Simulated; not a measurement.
Species: At2+. Configuration: [Hg] 6p3. Method: scalar-relativistic Kohn-Sham, PBEsol, spin-polarised, spherical densities, point nucleus; open shells are filled with parallel spins first (spin-orbit coupling, left out, can overturn this in heavy ions); computed with a radial shooting solver on a logarithmic mesh with Libxc functionals.

Unscreened Slater integrals over Kohn-Sham orbitals (eV). They are taken over the spin-up orbitals.

F0(6p,6p): 10.476
F2(6p,6p): 5.7645
F0(6p,6s): 11.459
G1(6p,6s): 7.1859
F0(6p,5d): 12.788
F2(6p,5d): 4.1650
G1(6p,5d): 1.4786
G3(6p,5d): 1.3112
F0(6p,5p): 13.123
F2(6p,5p): 3.3130
G0(6p,5p): 0.56706
G2(6p,5p): 0.77268
F0(6s,6s): 12.949
F0(6s,5d): 15.272
G2(6s,5d): 3.0031
F0(6s,5p): 15.838
G1(6s,5p): 1.2778
F0(5d,5d): 21.853
F2(5d,5d): 11.502
F4(5d,5d): 7.7373
F0(5d,5p): 24.081
F2(5d,5p): 12.344
G1(5d,5p): 15.185
G3(5d,5p): 9.4989
F0(5p,5p): 27.313
F2(5p,5p): 14.744

Derived for the open shells (J is the average intra-shell exchange parameter used in DFT+U). 6p: J = F2/5 = 1.153 eV.

Cost: the calculation behind this took 0.25 s on one thread (processor not recorded).
